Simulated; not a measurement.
Reactions of `C=[C]([GaH2])[SnH3]`.

Calculated with an electronic-structure code (gas phase, PBE0-D4/def2-TZVP geometries, no zero-point term in ΔE). CCSD(T)/CBS adds triple-zeta CCSD(T) − MP2 to the extrapolated MP2 energy (def2 sets, frozen cores). This one scheme is used for every species, atoms too. For atomizations the MP2-based limit and the directly extrapolated one differ by several kJ/mol either way, and by 10 to 25 for some Ge, Se and Sn compounds, so smaller differences from it don't rank the levels. Functionals use def2-TZVPP. B3LYP here is the variant with VWN-RPA as its local correlation; programs differ in this. No spin–orbit coupling; open shells (•) take unrestricted orbitals. Spin–orbit coupling would lower the free atoms: a little for C; clearly for Ga; strongly for Sn. Elements past krypton have def2 core potentials. For Ga, Ge, Sn, Te outer-core shells are correlated without core-valence functions, so the limit isn't a true one: a few kJ/mol of doubt a bond, and 10 to 20 or more in all where bonds break to atoms. Scalar relativity is left out up to krypton. Each species was taken in one conformer, which may not be the lowest.

| reaction | PBE-D4 (eV) | B3LYP-D4 (eV) | ωB97M-V (eV) | CCSD(T)/CBS(def2) (eV) |
| --- | --- | --- | --- | --- |
| `C=[C]([GaH2])[SnH3]` + `CCN` → `CC[NH][SnH3]` + `C=[CH][GaH2]` | 0.01 | -0.04 | -0.03 | -0.02 |
| `C=[C]([GaH2])[SnH3]` + BH₃ → `B[C](=C)[SnH3]` + `[GaH3]` | -0.33 | -0.28 | -0.30 | -0.19 |
| `C=[C]([GaH2])[SnH3]` + NH₃ → `C=[C](N)[GaH2]` + `[SnH4]` | 0.15 | 0.21 | 0.24 | 0.42 |
| `C=[C]([GaH2])[SnH3]` + H₂S → `[SH][SnH3]` + `C=[CH][GaH2]` | -0.76 | -0.77 | -0.77 | -0.71 |
| `C=[C]([GaH2])[SnH3]` + `[GeH3][TeH]` → `[GaH2][Te][GeH3]` + `C=[CH][SnH3]` | -1.29 | -1.28 | -1.25 | -1.27 |
| `C=[C]([GaH2])[SnH3]` → 2 C• + Ga• + 7 H• + Sn• | 34.50 | 34.17 | 34.29 | 34.57 |
| `C=[C]([GaH2])[SnH3]` + `OC#CO` → `OC#C[O][GaH2]` + `C=[CH][SnH3]` | -0.81 | -0.88 | -0.84 | -0.79 |
| `C=[C]([GaH2])[SnH3]` + `O[SiH3]` → `[SiH3][O][SnH3]` + `C=[CH][GaH2]` | -0.42 | -0.53 | -0.51 | -0.48 |
| `C=[C]([GaH2])[SnH3]` + `N#CO` → `N#C[O][GaH2]` + `C=[CH][SnH3]` | -1.00 | -1.09 | -1.05 | -0.99 |
| `C=[C]([GaH2])[SnH3]` + HCl → `[Cl][GaH2]` + `C=[CH][SnH3]` | -1.28 | -1.33 | -1.35 | -1.25 |

Largest T1 diagnostic: 0.015, for `N#C[O][GaH2]`.

Wall times of runs on species here (2 to 13 atoms): PBE-D4/def2-TZVPP single point (23 runs), 0.2 to 4.7 s each on 2 to 4 threads; B3LYP-D4/def2-TZVPP single point (23 runs), 0.25 to 10 s each on 2 to 4 threads; PBE0-D4/def2-TZVP relaxation (23 runs), 0.6 to 91 s each on 2 to 4 threads, plus one NVIDIA H100 GPU for one of the runs; PBE0-D4/def2-TZVP vibrational analysis (22 runs), 1.5 s to 3.5 min each on 2 to 4 threads, plus one NVIDIA H100 GPU for one of the runs. They ran on various AMD EPYC and Arm Neoverse processors (where recorded). Some hosts and some GPUs were shared, so the times are rough. The program was a development build.
